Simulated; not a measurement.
Species: Cu IV. Configuration: [Ne] 3s1.75 3p6 3d8 4f0.25 (fractional occupations, a model configuration).

All-electron calculation, scalar-relativistic Kohn-Sham, r2SCAN, spin-polarised, spherical densities, finite nucleus; open shells are filled with parallel spins first; meta-GGA in the generalised Kohn-Sham scheme; Fermi nuclear charge, rms radius 3.8823 fm. Program: a radial shooting solver on a logarithmic mesh with Libxc functionals.

Energy parts (hartree):
total: -1651.20844
kinetic: 1675.92461
electron-nucleus: -3928.73077
Hartree: 667.85943
exchange-correlation: -66.26172

Orbitals (lengths in bohr, moments of r in powers of bohr; r(max) is where P^2 peaks; r(90%) holds 90 % of the orbital's charge):
\begin{tabular}{lrrrrrr}
orbital & occ. & eigenvalue (hartree) & r(90%) & r(max) & <r^4> & <r> \\ \hline
1s up & 1 & -328.2135 & 0.0931 & 0.03412 & 0.00003448 & 0.05214 \\
1s down & 1 & -328.2073 & 0.0931 & 0.03412 & 0.00003448 & 0.05214 \\
2s up & 1 & -41.38411 & 0.364 & 0.1964 & 0.007394 & 0.2349 \\
2s down & 1 & -41.31636 & 0.363 & 0.1964 & 0.007357 & 0.2347 \\
2p up & 3 & -35.91245 & 0.337 & 0.1583 & 0.005542 & 0.2065 \\
2p down & 3 & -35.85924 & 0.337 & 0.1582 & 0.005507 & 0.2062 \\
3s up & 1 & -6.27950 & 1.05 & 0.6102 & 0.5168 & 0.7019 \\
3s down & 0.75 & -6.13770 & 1.05 & 0.6113 & 0.5266 & 0.7047 \\
3p up & 3 & -4.64209 & 1.12 & 0.6155 & 0.6776 & 0.7315 \\
3p down & 3 & -4.50315 & 1.13 & 0.6171 & 0.6979 & 0.7358 \\
3d up & 5 & -2.01341 & 1.39 & 0.5859 & 1.696 & 0.8301 \\
3d down & 3 & -1.88297 & 1.43 & 0.5903 & 1.905 & 0.8483 \\
4s up & 0 & -1.31629 & 2.98 & 1.793 & 33.60 & 2.037 \\
4s down & 0 & -1.27510 & 2.99 & 1.815 & 33.94 & 2.049 \\
4p up & 0 & -0.99325 & 3.53 & 2.074 & 64.88 & 2.386 \\
4p down & 0 & -0.95525 & 3.50 & 2.087 & 63.54 & 2.382 \\
4d up & 0 & -0.59119 & 5.12 & 3.041 & 282.9 & 3.452 \\
4f up & 0.25 & -0.36062 & 7.33 & 4.588 & 1200 & 5.074 \\
\end{tabular}

The highest occupied level is 4f up at -9.813 eV. The configuration is held as typed, so some empty levels lie below it. The spin density at the nucleus is 36.64 e/bohr^3 (1s 0.47, 2s -1.73, 3s 37.90). Spin moment in Bohr magnetons: 2.5.

The run behind this took 0.18 s (wall time) on one thread (processor not recorded).
